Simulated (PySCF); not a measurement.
C6H4O5W with the pieces (SMILES) [C-]#[O+], neutral singlet in the gas phase. The multiplicity was assumed; other spin states weren't computed. In the def2 sets core potentials replace the inner electrons of W.

Cartesian coordinates (Å):
```xyz
16

W      0.0020     0.0206    -0.5362
C      2.0685     0.0181    -0.5127
O      3.2291     0.0146    -0.5142
C     -2.0646     0.0144    -0.5126
O     -3.2252     0.0090    -0.5140
C     -0.0005     2.0852    -0.6301
O     -0.0014     3.2401    -0.7499
C      0.0043    -2.0457    -0.5974
O      0.0060    -3.2028    -0.6926
C      0.0022     0.0097    -2.5059
O      0.0024     0.0100    -3.6731
C     -0.0051    -0.0499     2.2820
H      0.0245     0.8081     1.5535
H     -0.0380    -1.0562     1.8213
H      0.9110     0.0318     2.8924
H     -0.9153     0.0928     2.8899
```
Charge 0, spin multiplicity 1.

All levels are single points at this geometry (PBE-D3(BJ)/def2-SVP); Pople sets use spherical d functions. Orbital energies aren't observables, and empty levels follow the basis.

TPSSh-D3(BJ)/def2-TZVP in PySCF gives gap (eV) = 3.17.

Problem. Estimate the gap (eV) from each of these levels: B3LYP-D3(BJ)/def2-TZVP in PySCF; PBE-D3(BJ)/def2-TZVP in PySCF; B3LYP/6-31G* (LANL2DZ on W) in PySCF; PBE/6-31G* (LANL2DZ on W) in PySCF; HF/6-31G* (LANL2DZ on W) in PySCF.

Solution. 
| level | gap (eV) |
|---|---|
| B3LYP-D3(BJ)/def2-TZVP in PySCF | 3.71 |
| PBE-D3(BJ)/def2-TZVP in PySCF | 2.46 |
| B3LYP/6-31G* (LANL2DZ on W) in PySCF | 3.77 |
| PBE/6-31G* (LANL2DZ on W) in PySCF | 2.51 |
| HF/6-31G* (LANL2DZ on W) in PySCF | 9.23 |
